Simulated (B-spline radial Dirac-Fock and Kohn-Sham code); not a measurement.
# X-ray form factors of dubnium in several charge states

Calculated with a radial finite-basis atomic code, using Dirac-Fock densities.

Configurations: Db⁸⁵⁺ [Ar] 3d2; Db⁸⁶⁺ [Ar] 3d1; Db⁸⁸⁺ [Ne] 3s2 3p5; Db⁸⁹⁺ [Ne] 3s2 3p4. The first column is f₀ of Db⁸⁵⁺, the others are differences from it.

| s (Å⁻¹) | Db⁸⁵⁺ | Δ Db⁸⁶⁺ | Δ Db⁸⁸⁺ | Δ Db⁸⁹⁺ |
| --- | --- | --- | --- | --- |
| 0 | 20.000 | -1.000 | -3.000 | -4.000 |
| 0.05 | 19.997 | -1.000 | -2.999 | -3.999 |
| 0.1 | 19.987 | -0.999 | -2.997 | -3.995 |
| 0.15 | 19.971 | -0.998 | -2.992 | -3.990 |
| 0.2 | 19.948 | -0.996 | -2.986 | -3.982 |
| 0.25 | 19.919 | -0.993 | -2.979 | -3.971 |
| 0.3 | 19.884 | -0.990 | -2.970 | -3.959 |
| 0.35 | 19.842 | -0.987 | -2.959 | -3.944 |
| 0.4 | 19.794 | -0.983 | -2.946 | -3.927 |
| 0.45 | 19.740 | -0.978 | -2.932 | -3.907 |
| 0.5 | 19.680 | -0.973 | -2.916 | -3.886 |
| 0.6 | 19.542 | -0.962 | -2.880 | -3.837 |
| 0.7 | 19.380 | -0.948 | -2.838 | -3.779 |
| 0.8 | 19.197 | -0.933 | -2.790 | -3.714 |
| 0.9 | 18.992 | -0.916 | -2.737 | -3.641 |
| 1 | 18.767 | -0.897 | -2.678 | -3.562 |
| 1.1 | 18.523 | -0.877 | -2.615 | -3.476 |
| 1.2 | 18.261 | -0.855 | -2.547 | -3.384 |
| 1.4 | 17.692 | -0.808 | -2.401 | -3.185 |
| 1.6 | 17.069 | -0.757 | -2.242 | -2.969 |
